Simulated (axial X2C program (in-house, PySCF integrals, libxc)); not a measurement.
## Curves of MdSH⁺ from open-shell CI on f13 s0

Computed with an axial X2C code built on PySCF integrals: two-component X2C with atomic mean-field Coulomb and Gaunt terms, basis Md dyall-v3z, S dyall-v3z, H dyall-v3z (cores contracted in-house). Orbitals come from Hartree–Fock averaged over the configuration Md f13 s0; CI then distributes these electrons over the f, s shells of Md.

Scan along the Md–S bond with SH moving as one mass, its bond held at 1.340 Å; masses Md 258.098 u, S 31.972 u, H 1.008 u. Energies in cm⁻¹ from the lowest point; levels are followed by energy order within each Ω. Lowest level at 2.454 Å: 100% f13.

```json
{"R (Å)": "2.282", "(1)Ω=1/2": "2080", "(1)Ω=3/2": "2010", "(1)Ω=5/2": "2419", "(1)Ω=7/2": "2896", "(2)Ω=1/2": "17799"}
{"R (Å)": "2.368", "(1)Ω=1/2": "485", "(1)Ω=3/2": "521", "(1)Ω=5/2": "970", "(1)Ω=7/2": "1527", "(2)Ω=1/2": "16257"}
{"R (Å)": "2.454", "(1)Ω=1/2": "0", "(1)Ω=3/2": "104", "(1)Ω=5/2": "571", "(1)Ω=7/2": "1173", "(2)Ω=1/2": "15809"}
{"R (Å)": "2.552", "(1)Ω=1/2": "440", "(1)Ω=3/2": "590", "(1)Ω=5/2": "1061", "(1)Ω=7/2": "1684", "(2)Ω=1/2": "16278"}
{"R (Å)": "2.650", "(1)Ω=1/2": "1632", "(1)Ω=3/2": "1806", "(1)Ω=5/2": "2268", "(1)Ω=7/2": "2891", "(2)Ω=1/2": "17488"}
{"R (Å)": "2.761", "(1)Ω=1/2": "3587", "(1)Ω=3/2": "3773", "(1)Ω=5/2": "4216", "(1)Ω=7/2": "4821", "(2)Ω=1/2": "19456"}
{"R (Å)": "2.896", "(1)Ω=1/2": "6491", "(1)Ω=3/2": "6676", "(1)Ω=5/2": "7089", "(1)Ω=7/2": "7658", "(2)Ω=1/2": "22368"}
```

**Question.** Fit the curves (1)Ω=1/2, (1)Ω=3/2, (1)Ω=5/2, (1)Ω=7/2, (2)Ω=1/2 near their minima.

**Answer.** From the open-shell CI curves, Te from the lowest:

```csv
level,Te (cm⁻¹),Re (Å),ωe (cm⁻¹)
(1)Ω=1/2,0,2.457,355.5
(1)Ω=3/2,104,2.452,353.5
(1)Ω=5/2,571,2.450,350.9
(1)Ω=7/2,1171,2.447,347.4
(2)Ω=1/2,15810,2.454,355.1
```

Without dynamic correlation distances can be off by several hundredths of an Å (long for ionic bonds, short for multiple bonds) and the wavenumbers are rough.

The 5 lowest curves are shown; the next is (2)Ω=3/2, from 16180 cm⁻¹.

Dynamic correlation is missing, so gaps between terms are too wide and other configurations may lie lower; the lowest level listed is that of this model, not necessarily the ground state. At most 4 roots were kept for each Ω > 0 (twice that for Ω = 0) within 2.2 eV of the lowest, so higher up levels can be missing between those listed; levels with Ω > 0 are doubly degenerate and listed once, Ω = 0 levels singly. States that fill the shells left empty in the average are placed too high. The molecule was held linear; bending was not examined. Hydrosulfides and their kin are strongly bent in nature, so this linear model does not describe the real molecule.

Run times: 9 timed runs behind this (inputs of 3 atoms) needed 4.7 to 79 s of wall time each (median 5.7 s), on one thread of Arm Neoverse N1. The hosts were shared with other jobs.
